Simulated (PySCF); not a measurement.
Magnetic shielding above rings: a mixed set.

Probes without a nucleus sit at each ring's centroid and 1 Å off its mean plane on both sides; NICS is minus the shielding there, NICSzz its component along the normal. Level: GIAO PBE0/pcSseg-1 (PySCF, non-relativistic, gas phase) on the GFN2-xTB geometries, one conformer each. Atom numbers follow the mapped SMILES.

Task: Order these rings by mean NICS(1)zz, lowest (most negative) first (ppm).
A. ring C2–C3–Si4–C5 in `[CH3:1][C@@H:2]1[CH2:3][SiH2:4][C@H:5]1[F:6]`
B. ring C4–C5–P6–C7–P8–C9 in `[CH3:1][CH:2]([CH3:3])[c:4]1[cH:5][p:6][cH:7][p:8][cH:9]1`
C. ring C6–C7–C8 in `[CH3:1][CH2:2][C@@:3]([CH3:4])([SiH3:5])[C@@H:6]1[CH2:7][C@H:8]1[F:9]`
D. ring C2–C3–C4–C5–P6 in `[CH3:1][C:2]1=[CH:3][CH:4]=[CH:5][P@H:6]1=[S:7]`
E. ring P2–C3–C4–C5–C6–C7 in `[S:1]=[PH:2]1[CH:3]=[CH:4][CH2:5][CH:6]=[CH:7]1`
F. ring C2–C3–C4–C5–C6–C9 in `[CH3:1][c:2]1[cH:3][cH:4][cH:5][c:6]([PH:7][PH2:8])[cH:9]1`
G. ring C7–C8–C9 in `[CH2:1]=[CH:2][N:3]([SiH3:4])[N:5]([CH3:6])[CH:7]1[CH2:8][CH2:9]1`

Result: F (-27.4), B (-24.4), G (-21.7), C (-20.0), D (-0.7), E (2.1), A (3.6).

| SMILES | ring | NICS(0) | NICS(1) | NICS(1)zz | HOMA | rms pucker (Å) | ring atoms with four or more neighbours |
| --- | --- | --- | --- | --- | --- | --- | --- |
| Cc1cccc(PP)c1 | 6-membered carbocycle; formal bonds all aromatic | -8.4 | -11.2 | -27.4 | 1.00 | 0.00 | 0 |
| CC(C)c1cpcpc1 | 6-membered ring with 2 P; formal bonds all aromatic | -6.4 | -10.0 | -24.4 | 0.92 | 0.00 | 0 |
| C=CN([SiH3])N(C)C1CC1 | 3-membered carbocycle; formal bonds all single | -42.4 | -8.6 | -21.7 | – | 0.00 | 3 |
| CC[C@@](C)([SiH3])[C@@H]1C[C@H]1F | 3-membered carbocycle; formal bonds all single | -38.7 | -8.5 | -20.0 | – | 0.00 | 3 |
| CC1=CC=C[P@H]1=S | 5-membered ring with P; formal bonds 2 double, 3 single | -0.3 | -3.0 | -0.7 | – | 0.02 | 1 |
| S=[PH]1C=CCC=C1 | 6-membered ring with P; formal bonds 2 double, 4 single | 1.2 | -1.3 | 2.1 | – | 0.03 | 2 |
| C[C@@H]1C[SiH2][C@H]1F | 4-membered ring with Si; formal bonds all single | -1.1 | -1.6 | 3.6 | – | 0.09 | 4 |

NICS(0) gives another order. The isotropic NICS(1) gives another order. HOMA uses Krygowski's 1993 parameters; it is left out where a ring has a four-coordinate atom, a triple bond, no multiple bond or a kind of bond without parameters. NICS(1) and NICS(1)zz are means over the two faces.

Run times: 7 timed runs behind this (PBE0/pcSseg-1 NMR shielding; inputs of 14 to 24 atoms) took 17 s to 2 min of wall time each (median 66 s), on one thread of various Arm Neoverse processors (where recorded). Some hosts were shared with other jobs.
